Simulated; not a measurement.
Gas-phase electronic energies from the program, PBE0-D4/def2-TZVP geometries. CCSD(T)/CBS is the MP2 limit (def2-TZVPP, def2-QZVPP) plus CCSD(T) − MP2 in def2-TZVPP, frozen cores. This one scheme is used for every species. Functionals use def2-TZVPP. Each species was taken in one conformer, which may not be the lowest.

`CC[Si]O[SiH3]` + H–F → `CCF` + `[SiH]O[SiH3]`  (substitution at a C–Si bond)

`CC[Si]O[SiH3]`:

Z-matrix (Å, degrees):
```
C
C 1 1.531
H 1 1.093 2 111.7
H 1 1.094 2 111.9 3 -120.0
H 1 1.095 2 111.8 3 119.9
Si 2 1.908 1 112.2 3 -177.2
H 2 1.099 1 110.2 3 61.1
H 2 1.096 1 110.1 3 -56.3
O 6 1.651 2 101.1 1 -67.0
Si 9 1.643 6 150.4 2 -4.8
H 10 1.483 9 108.6 6 -141.9
H 10 1.488 9 111.0 6 -21.9
H 10 1.485 9 109.2 6 98.4
```

H–F:

Z-matrix (Å, degrees):
```
F
H 1 0.920
```

`CCF`:

Cartesian coordinates in Å:
```
C 0.132 0.752 -0.099
C -0.121 -0.725 0.023
F -0.291 -1.071 1.355
H 0.265 1.020 -1.150
H 1.034 1.036 0.446
H -0.709 1.323 0.298
H 0.719 -1.311 -0.362
H -1.029 -1.023 -0.510
```

`[SiH]O[SiH3]`:

```xyz
7

Si    0.797    1.888    0.940
O     0.445    0.857   -0.293
Si   -0.227   -0.619   -0.611
H     0.249    1.018    2.099
H    -0.659   -1.259    0.658
H    -1.393   -0.423   -1.505
H     0.788   -1.462   -1.289
```

CCSD(T)/CBS gives +19.1 kcal/mol.

**Question.** Another level gave +17.4 kcal/mol. Which?
A. revPBE/def2-TZVPP
B. CAM-B3LYP/def2-TZVPP
C. PBE-D4/def2-TZVPP
D. BLYP-D4/def2-TZVPP

**Answer.** C. PBE-D4 17.4, CAM-B3LYP 12.4, BLYP-D4 15.7, revPBE 13.6 kcal/mol.

**Question.** What do rigid-rotor, harmonic-oscillator terms from PBE0-D4/def2-TZVP frequencies (298.15 K, 1 bar) make of the CCSD(T)/CBS value? (An estimate is asked.)

**Answer.** Computed: ΔZPE = +0.2 kcal/mol, ΔH = +18.3 kcal/mol, ΔS = 13 J/(mol·K), ΔG = +17.4 kcal/mol.

Largest T1 diagnostic among the species: 0.014.

From BLYP to BHLYP (50 % exact exchange), in def2-TZVPP and without D4, ΔE moves by +1.3 kcal/mol. The D4 term adds +3.8 kcal/mol with B3LYP and +2.1 kcal/mol with PBE0; it sums over pairs of atoms, weighted by their polarisabilities, and B3LYP, whose exchange is more repulsive, gets the larger term. In def2-TZVPP, CCSD(T) changes the Hartree–Fock value by +8.5 kcal/mol (the triples alone add +1.1 kcal/mol) and MP2 changes it by +11.5 kcal/mol.

B3LYP here is the variant with VWN-RPA as its local correlation; programs differ in this.

CCSD(T)/CBS has its own doubt, a few kJ/mol and more with outer-core shells, so smaller differences from it don't rank the levels.

Wall-clock times of runs on species here (2 to 13 atoms): CCSD(T)/def2-QZVPP single point, 0.75 s on 2 threads; BLYP-D4/def2-TZVPP single point (4 runs), 0.15 to 1.6 s each on 2 to 4 threads; PBE0-D4/def2-TZVPP single point (4 runs), 0.15 to 2.4 s each on 2 to 4 threads; PBE0-D4/def2-TZVP relaxation (4 runs), 0.76 to 30 s each on 2 to 4 threads; CCSD(T)/def2-TZVPP single point (4 runs), 0.25 s to 2.6 min each on 2 to 4 threads; PBE0-D4/def2-TZVP vibrational analysis (4 runs), 1.2 s to 2.3 min each on 2 to 4 threads. The processor wasn't recorded. The program was a development build.
